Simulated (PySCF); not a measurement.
## Sm(Cp)F2 at several levels of theory

Computed with PySCF 2.14.0 (density fitting, no spin-orbit coupling) at the geometry relaxed with PBE0:

```xyz
13
Sm(Cp)F2 (singlet in the valence; each metal's 4f electrons, 5 of them, lie in its core potential, out of spins and levels)
Sm   -0.0016   -0.0032   -0.5250
C     1.1674    0.3096    1.9410
C     0.0636    1.2010    1.9213
C    -1.1286    0.4292    1.9413
C    -0.7624   -0.9337    1.9330
C     0.6601   -1.0081    1.9299
H     2.2211    0.5910    1.9540
H     0.1211    2.2907    1.9636
H    -2.1473    0.8191    1.9577
H    -1.4503   -1.7806    1.9640
H     1.2557   -1.9223    1.9630
F     1.7394    0.0044   -1.6377
F    -1.7381    0.0029   -1.6447
```

```
level                                                              basis    state  HOMO (eV)  gap (eV)  charge on Sm1 (e)  population of f-type functions on Sm1 (polarisation alone where 4f lies in the core)  dipole about the centre of mass (D)  largest force component (eV/Å)
 PBE0      Sm lcecp-1-SVP with ECP51, C def2-SVP, H def2-SVP, F def2-SVP  singlet      -7.04      5.17               1.20                                                                                  0.09                                 1.89                            0.01
 PBE0  Sm lcecp-1-TZVP with ECP51, C def2-TZVP, H def2-TZVP, F def2-TZVP  singlet      -7.01      5.16               1.57                                                                                  0.11                                 2.05                            0.33
```

In the lcecp rows the 4f levels are missing from HOMO and gap, and the state counts the valence alone.

Charges are Mulliken's, which hang on the basis. The relaxation used the grid (50, 194), these runs (75, 302) or, all-electron (x2c bases, spin-free X2C Hamiltonian), (99, 590).

Task: A further run in the first row's basis gives HOMO (eV) -5.93, gap (eV) 3.32, charge on Sm1 (e) 0.98, population of f-type functions on Sm1 (polarisation alone where 4f lies in the core) 0.09, dipole about the centre of mass (D) 1.68, largest force component (eV/Å) 0.29. Which level was it?
A. r2SCAN
B. PBE

Result: B. The others give HOMO -6.15 eV (r2SCAN).

In the first row's basis the gap widens with exact exchange: 3.3 to 3.9 eV for PBE, r2SCAN (none); 5.2 eV for PBE0 (a fixed share).

An lcecp potential fixes the number of 4f electrons, so in runs with it no electron can move into or out of that shell.

Run times: 4 timed runs behind this (inputs of 13 atoms) took 11 to 34 s of wall time each, on 4 threads of Intel Xeon at 2.7 GHz. The hosts were shared, so the times are rough.
